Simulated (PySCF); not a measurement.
Ground-state electric properties of a mixed set of molecules.

All values: PBE0/def2-SVPD (PySCF) at GFN2-xTB geometries, gas phase, one conformer each. Core orbitals are frozen in the response; Δα² is half the sum of the squared differences of the principal polarisabilities.

**Question.** Rank by polarisability anisotropy Δα, highest first.
A. `[F:1][C:2]([F:3])([F:4])[O:5]/[CH:6]=[CH:7]/[C@H:8]1[CH2:9][O:10]1` with C2–O5–C6–C7 -1°, C6–C7–C8–C9 -66°
B. `[CH3:1][O:2][CH2:3][O:4][C:5](=[O:6])[O:7][CH3:8]` with C1–O2–C3–O4 67°, O2–C3–O4–C5 176°, C3–O4–C5–O6 1°, O4–C5–O7–C8 180°
C. `[O:1]=[CH:2][O:3][C:4]1([C:5]([F:6])([F:7])[F:8])[CH2:9][CH2:10]1` with O1–C2–O3–C4 3°, C2–O3–C4–C5 92°
D. `[CH2:1]=[C:2]([C:3](=[O:4])[O:5][CH3:6])[C:7]([F:8])([F:9])[F:10]` with C1–C2–C3–O4 0°, C2–C3–O5–C6 180°
E. `[CH3:1]/[N:2]=[CH:3]/[c:4]1[cH:5][cH:6][cH:7][n:8][cH:9]1` with N2–C3–C4–C5 1°
F. `[N:1]#[C:2][C@:3]1([F:4])[CH2:5][CH2:6][S:7]1` with C2–C3–C5–C6 -105°, C3–C5–C6–S7 -9°, C5–C6–S7–C3 7°, C2–C3–S7–C6 111°

**Answer.** E (11.80 Å³), D (4.86 Å³), A (4.47 Å³), B (4.03 Å³), F (2.65 Å³), C (1.62 Å³).

**Question.** Rank by dipole moment, lowest first.
A. `[F:1][C:2]([F:3])([F:4])[O:5][C:6]1=[CH:7][O:8][CH2:9][CH2:10]1` with C2–O5–C6–C7 0°
B. `[CH3:1][CH2:2][n:3]1[n:4][cH:5][c:6]([C:7]#[N:8])[n:9]1` with C1–C2–N3–N4 -88°
C. `C[C@@H]1OC(=O)[C@H]1C(F)(F)F`
D. `[CH2:1]=[C:2]([C:3](=[O:4])[O:5][CH3:6])[C:7]([F:8])([F:9])[F:10]` with C1–C2–C3–O4 0°, C2–C3–O5–C6 180°
E. `[CH2:1]=[C:2]([C:3](=[O:4])[O:5][CH2:6][F:7])[CH:8]([F:9])[F:10]` with C1–C2–C3–O4 -163°, C2–C3–O5–C6 -175°, C3–O5–C6–F7 95°, C1–C2–C8–F9 25°
F. `[CH3:1]/[N:2]=[CH:3]/[c:4]1[cH:5][cH:6][cH:7][n:8][cH:9]1` with N2–C3–C4–C5 1°

**Answer.** D (0.88 D), F (1.56 D), E (2.31 D), A (2.73 D), C (4.36 D), B (5.01 D).

**Question.** Rank by HOMO–LUMO gap, lowest first.
A. `C/N=C/c1cccnc1`
B. `FC(F)(F)O/C=C/[C@H]1CO1`
C. `O=C(OCOC)OC`
D. `O=COC1(C(F)(F)F)CC1`
E. `FC(F)(F)OC1=COCC1`
F. `C=C(C(=O)OC)C(F)(F)F`

**Answer.** A (5.71 eV), F (6.64 eV), E (6.77 eV), B (7.19 eV), D (8.22 eV), C (8.87 eV).

All values together:

```json
{"SMILES": "FC(F)(F)O/C=C/[C@H]1CO1", "formula": "C5H5F3O2", "μ (D)": "2.37", "HOMO (eV)": "-7.58", "LUMO (eV)": "-0.39", "α (Å³)": "10.13", "Δα (Å³)": "4.47", "electrons": "78", "α per electron (Å³)": "0.130"}
{"SMILES": "C=C(C(=O)OC)C(F)(F)F", "formula": "C5H5F3O2", "μ (D)": "0.88", "HOMO (eV)": "-8.69", "LUMO (eV)": "-2.05", "α (Å³)": "10.33", "Δα (Å³)": "4.86", "electrons": "78", "α per electron (Å³)": "0.132"}
{"SMILES": "C=C(C(=O)OCF)C(F)F", "formula": "C5H5F3O2", "μ (D)": "2.31", "HOMO (eV)": "-9.00", "LUMO (eV)": "-2.24", "α (Å³)": "10.34", "Δα (Å³)": "3.99", "electrons": "78", "α per electron (Å³)": "0.133"}
{"SMILES": "C[C@@H]1OC(=O)[C@H]1C(F)(F)F", "formula": "C5H5F3O2", "μ (D)": "4.36", "HOMO (eV)": "-8.76", "LUMO (eV)": "-0.57", "α (Å³)": "9.68", "Δα (Å³)": "2.61", "electrons": "78", "α per electron (Å³)": "0.124"}
{"SMILES": "COCOC(=O)OC", "formula": "C4H8O4", "μ (D)": "1.55", "HOMO (eV)": "-8.36", "LUMO (eV)": "0.51", "α (Å³)": "9.82", "Δα (Å³)": "4.03", "electrons": "64", "α per electron (Å³)": "0.153"}
{"SMILES": "O=COC1(C(F)(F)F)CC1", "formula": "C5H5F3O2", "μ (D)": "2.84", "HOMO (eV)": "-8.67", "LUMO (eV)": "-0.45", "α (Å³)": "9.64", "Δα (Å³)": "1.62", "electrons": "78", "α per electron (Å³)": "0.124"}
{"SMILES": "N#C[C@]1(F)CCS1", "formula": "C4H4FNS", "μ (D)": "4.26", "HOMO (eV)": "-7.56", "LUMO (eV)": "-1.32", "α (Å³)": "10.15", "Δα (Å³)": "2.65", "electrons": "60", "α per electron (Å³)": "0.169"}
{"SMILES": "C/N=C/c1cccnc1", "formula": "C7H8N2", "μ (D)": "1.56", "HOMO (eV)": "-7.35", "LUMO (eV)": "-1.64", "α (Å³)": "14.88", "Δα (Å³)": "11.80", "electrons": "64", "α per electron (Å³)": "0.233"}
{"SMILES": "FC(F)(F)C(F)(F)C1CC1", "formula": "C5H5F5", "μ (D)": "2.78", "HOMO (eV)": "-9.32", "LUMO (eV)": "0.62", "α (Å³)": "9.07", "Δα (Å³)": "1.72", "electrons": "80", "α per electron (Å³)": "0.113"}
{"SMILES": "CCn1ncc(C#N)n1", "formula": "C5H6N4", "μ (D)": "5.01", "HOMO (eV)": "-8.16", "LUMO (eV)": "-1.29", "α (Å³)": "12.40", "Δα (Å³)": "8.38", "electrons": "64", "α per electron (Å³)": "0.194"}
{"SMILES": "FC(F)(F)OC1=COCC1", "formula": "C5H5F3O2", "μ (D)": "2.73", "HOMO (eV)": "-6.44", "LUMO (eV)": "0.33", "α (Å³)": "9.78", "Δα (Å³)": "3.46", "electrons": "78", "α per electron (Å³)": "0.125"}
```

Conformers: `[F:1][C:2]([F:3])([F:4])[O:5]/[CH:6]=[CH:7]/[C@H:8]1[CH2:9][O:10]1` with C2–O5–C6–C7 -1°, C6–C7–C8–C9 -66°; `[CH2:1]=[C:2]([C:3](=[O:4])[O:5][CH3:6])[C:7]([F:8])([F:9])[F:10]` with C1–C2–C3–O4 0°, C2–C3–O5–C6 180°; `[CH2:1]=[C:2]([C:3](=[O:4])[O:5][CH2:6][F:7])[CH:8]([F:9])[F:10]` with C1–C2–C3–O4 -163°, C2–C3–O5–C6 -175°, C3–O5–C6–F7 95°, C1–C2–C8–F9 25°; `[CH3:1][O:2][CH2:3][O:4][C:5](=[O:6])[O:7][CH3:8]` with C1–O2–C3–O4 67°, O2–C3–O4–C5 176°, C3–O4–C5–O6 1°, O4–C5–O7–C8 180°; `[O:1]=[CH:2][O:3][C:4]1([C:5]([F:6])([F:7])[F:8])[CH2:9][CH2:10]1` with O1–C2–O3–C4 3°, C2–O3–C4–C5 92°; `[N:1]#[C:2][C@:3]1([F:4])[CH2:5][CH2:6][S:7]1` with C2–C3–C5–C6 -105°, C3–C5–C6–S7 -9°, C5–C6–S7–C3 7°, C2–C3–S7–C6 111°; `[CH3:1]/[N:2]=[CH:3]/[c:4]1[cH:5][cH:6][cH:7][n:8][cH:9]1` with N2–C3–C4–C5 1°; `[F:1][C:2]([F:3])([F:4])[C:5]([F:6])([F:7])[CH:8]1[CH2:9][CH2:10]1` with C2–C5–C8–C9 85°; `[CH3:1][CH2:2][n:3]1[n:4][cH:5][c:6]([C:7]#[N:8])[n:9]1` with C1–C2–N3–N4 -88°; `[F:1][C:2]([F:3])([F:4])[O:5][C:6]1=[CH:7][O:8][CH2:9][CH2:10]1` with C2–O5–C6–C7 0°.

**Question.** How closely does the mean polarisability follow the number of electrons in this set?

**Answer.** The correlation coefficient is -0.55; α per electron runs from 0.113 to 0.233 Å³.

Timing: 11 timed runs behind this (TDDFT PBE0/def2-SVPD; inputs of 11 to 17 atoms) needed 21 s to 2.5 min of wall time each (median 60 s), on one thread of various Arm Neoverse and Intel Xeon processors (where recorded). Some hosts were shared with other jobs, which can slow a run.
